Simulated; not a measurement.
Problem. Cm LXI, 36 electrons, occupied as [Kr]. Calculated with a radial shooting solver on a logarithmic mesh with Libxc functionals: Dirac Kohn-Sham, LB94 model potential, spin-unpolarised, spherical densities, finite nucleus; Fermi nuclear charge, rms radius 5.8153 fm. Some entries of the table are withheld. Estimate them.

| orbital | occ. | eigenvalue (eV) | r(max) (bohr) |
|---|---|---|---|
| 1s1/2 | 2 | -132303.3 | (1) |
| 2s1/2 | 2 | -28013.87 | 0.04539 |
| 2p1/2 | 2 | -27231.42 | (2) |
| 2p3/2 | 4 | -22449.98 | (3) |
| 3s1/2 | 2 | -9674.555 | 0.1277 |
| 3p1/2 | 2 | -9318.521 | (4) |
| 3p3/2 | 4 | -8169.939 | (5) |
| 3d3/2 | 4 | -7616.628 | (6) |
| 3d5/2 | 6 | -7385.846 | (7) |
| 4s1/2 | 2 | -4635.044 | 0.2700 |
| 4p1/2 | 2 | (8) | (9) |
| 4p3/2 | 4 | (10) | (11) |

Solution. 
(1) 1s1/2 r(max) (bohr): 0.007505
(2) 2p1/2 r(max) (bohr): 0.03192
(3) 2p3/2 r(max) (bohr): 0.04141
(4) 3p1/2 r(max) (bohr): 0.1177
(5) 3p3/2 r(max) (bohr): 0.1358
(6) 3d3/2 r(max) (bohr): 0.1038
(7) 3d5/2 r(max) (bohr): 0.1086
(8) 4p1/2 eigenvalue (eV): -4476.782
(9) 4p1/2 r(max) (bohr): 0.2637
(10) 4p3/2 eigenvalue (eV): -4085.768
(11) 4p3/2 r(max) (bohr): 0.2924

The calculation behind this needed 0.11 s of wall time on one thread (processor not recorded).
